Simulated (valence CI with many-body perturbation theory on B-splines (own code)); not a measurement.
# Hyperfine factors and g values of Es84+

Calculated by relativistic CI+MBPT: five valence electrons over a frozen Dirac-Fock core [Ne], a basis of 11 s, 11 p, 10 d, 8 f, 5 g, 2 h functions for each j, with the one-electron correlation potential Σ1 (screened to all orders), the two-electron term Σ2, the three-electron term Σ3, Breit, model QED; selected single and double excitations, second order for the rest, scaled by the run's own slope (own B-spline code, finite nucleus).

No measured spectrum was set against this ion. As an estimate, large intervals hold to a few tenths of a per cent, small ones and those within an open d or f shell to about a per cent. Among the levels kept, up to 3500 cm⁻¹ of a level comes from second order outside the variational space, and about a tenth of that is noise between levels of different J, which matters for small intervals.

A/g_I is the dipole constant over the nuclear g factor μ/I (μ in nuclear magnetons, uniformly magnetised nucleus), B/Q the quadrupole constant per barn. Both hold the static response of the core; the bare values leave it out. Large factors of s and p1/2 electrons are usually good to 5 to 10 %; those of open d and f shells near neutrality can be off by tens of per cent, and small factors of p3/2, d and f electrons come from cancelling terms and can be off by a factor of two or in sign, in half-filled shells by more. B is blank for J = 1/2, where it vanishes, and for nearly pure S terms. Energies count from the lowest level.

Levels are named by their leading jj configuration (3d3/2^4 stands for four electrons in 3d with j = 3/2), which in mixed levels can hold well under half, so a name can repeat and another be missing. Letters in brackets count levels of one name in rising energy.

| Level | E (× 10³ cm⁻¹) | g | A/g_I (MHz) | A/g_I bare | B/Q (MHz/b) | B/Q bare |
| --- | --- | --- | --- | --- | --- | --- |
| (3s^2 3p1/2^2 3p3/2) J=3/2 | 0.00 | 1.314 | 595000 | 590000 | 1290000 | 1280000 |
| (3s^2 3p1/2^2 3d3/2) J=3/2 | 2707.5 | 0.770 | 322000 | 334000 | 235000 | 240000 |
| (3s^2 3p1/2^2 3d5/2) J=5/2 | 5378.2 | 1.178 | 121000 | 128000 | 213000 | 216000 |
| (3s^2 3p1/2 3p3/2^2) J=3/2 | 12047 | 1.444 | -1370000 | -1350000 | 41700 | 41200 |
| (3s^2 3p1/2 3p3/2^2) J=5/2 | 12170 | 1.172 | 2580000 | 2540000 | -1390 | -1350 |
| (3s^2 3p1/2 3p3/2^2) J=1/2 | 12357 | 0.627 | 1.05e+07 | 1.03e+07 |  |  |
| (3s 3p1/2^2 3p3/2^2) J=5/2 | 14353 | 1.424 | 5720000 | 5620000 | 134000 | 133000 |
| (3s^2 3p1/2 3p3/2 3d3/2) J=3/2 [a] | 14602 | 1.089 | -2740000 | -2680000 | -160000 | -157000 |
| (3s 3p1/2^2 3p3/2^2) J=1/2 | 14691 | 1.521 | 2.13e+07 | 2.10e+07 |  |  |
| (3s^2 3p1/2 3p3/2 3d3/2) J=5/2 [a] | 14705 | 0.956 | 1920000 | 1900000 | -85500 | -81200 |
| (3s^2 3p1/2 3p3/2 3d3/2) J=1/2 [a] | 14763 | 0.627 | 5430000 | 5360000 |  |  |
| (3s^2 3p1/2 3p3/2 3d3/2) J=3/2 [b] | 14785 | 0.932 | 1720000 | 1710000 | -618000 | -614000 |
| (3s^2 3p1/2 3p3/2 3d3/2) J=7/2 | 14836 | 0.991 | 1890000 | 1870000 | 1500000 | 1500000 |
| (3s^2 3p1/2 3p3/2 3d3/2) J=5/2 [b] | 15225 | 1.127 | -142000 | -130000 | 1350000 | 1340000 |
| (3s^2 3p1/2 3p3/2 3d3/2) J=1/2 [b] | 15397 | 1.662 | 8580000 | 8430000 |  |  |
| (3s^2 3p1/2 3p3/2 3d3/2) J=3/2 [c] | 15449 | 1.188 | -1600000 | -1570000 | 56100 | 53200 |
| (3s 3p1/2^2 3p3/2 3d3/2) J=5/2 [a] | 17023 | 1.220 | 4710000 | 4630000 | 395000 | 390000 |
| (3s 3p1/2^2 3p3/2 3d3/2) J=3/2 [a] | 17042 | 1.190 | 1480000 | 1460000 | 61200 | 56800 |
| (3s 3p1/2^2 3p3/2 3d3/2) J=1/2 [a] | 17081 | 2.234 | 1.41e+07 | 1.38e+07 |  |  |
| (3s 3p1/2^2 3p3/2 3d3/2) J=7/2 | 17157 | 1.193 | 4340000 | 4280000 | 1490000 | 1480000 |
| (3s^2 3p1/2 3p3/2 3d5/2) J=7/2 [a] | 17213 | 1.291 | -826000 | -806000 | 1400000 | 1390000 |
| (3s 3p1/2^2 3p3/2 3d3/2) J=3/2 [b] | 17333 | 1.010 | 2950000 | 2910000 | -612000 | -605000 |
| (3s^2 3p1/2 3p3/2 3d5/2) J=9/2 | 17351 | 1.162 | 1430000 | 1420000 | 1490000 | 1480000 |
| (3s^2 3p1/2 3d3/2^2) J=5/2 | 17370 | 0.801 | 97900 | 112000 | 458000 | 457000 |
| (3s^2 3p1/2 3p3/2 3d5/2) J=3/2 [a] | 17377 | 1.302 | -1880000 | -1840000 | -508000 | -502000 |
| (3s^2 3p1/2 3p3/2 3d5/2) J=5/2 [a] | 17417 | 1.089 | 2000000 | 1980000 | -925000 | -914000 |
| (3s 3p1/2^2 3p3/2 3d3/2) J=1/2 [b] | 17491 | 0.537 | 5330000 | 5250000 |  |  |
| (3s^2 3p1/2 3p3/2 3d5/2) J=5/2 [b] | 17597 | 1.284 | -894000 | -873000 | -47100 | -44500 |
| (3s^2 3p1/2 3p3/2 3d5/2) J=7/2 [b] | 17643 | 1.124 | 1710000 | 1700000 | -119000 | -114000 |
| (3s 3p1/2^2 3p3/2 3d3/2) J=5/2 [b] | 17681 | 0.856 | -5950 | 8480 | 524000 | 523000 |
| (3s^2 3p1/2 3p3/2 3d5/2) J=3/2 [b] | 17749 | 0.927 | 3300000 | 3260000 | 123000 | 123000 |
| (3s^2 3p1/2 3p3/2 3d5/2) J=1/2 | 17779 | 1.215 | -3500000 | -3440000 |  |  |
| (3s^2 3p1/2 3d3/2^2) J=1/2 | 18148 | 0.625 | 1.01e+07 | 9980000 |  |  |
| (3s^2 3p1/2 3d3/2^2) J=3/2 | 18215 | 0.804 | -1640000 | -1600000 | -119000 | -118000 |
| (3s 3p1/2^2 3p3/2 3d5/2) J=9/2 | 19513 | 1.314 | 3360000 | 3310000 | 1490000 | 1480000 |
| (3s 3p1/2^2 3p3/2 3d5/2) J=5/2 | 19726 | 1.344 | 5190000 | 5110000 | -715000 | -707000 |
| (3s 3p1/2^2 3p3/2 3d5/2) J=7/2 [a] | 19804 | 1.259 | 2170000 | 2150000 | 607000 | 605000 |
| (3s 3p1/2^2 3d3/2^2) J=3/2 | 19821 | 0.496 | -5170000 | -5070000 | 4140 | 4440 |
| (3s 3p1/2^2 3p3/2 3d5/2) J=3/2 [a] | 19856 | 1.102 | -3450000 | -3380000 | -712000 | -705000 |
| (3s 3p1/2^2 3d3/2^2) J=5/2 | 19944 | 1.024 | 5790000 | 5700000 | 79.6 | -44.2 |

The run behind this took 2.5 min of wall time on one thread of Arm Neoverse V1. The host was shared with other jobs.
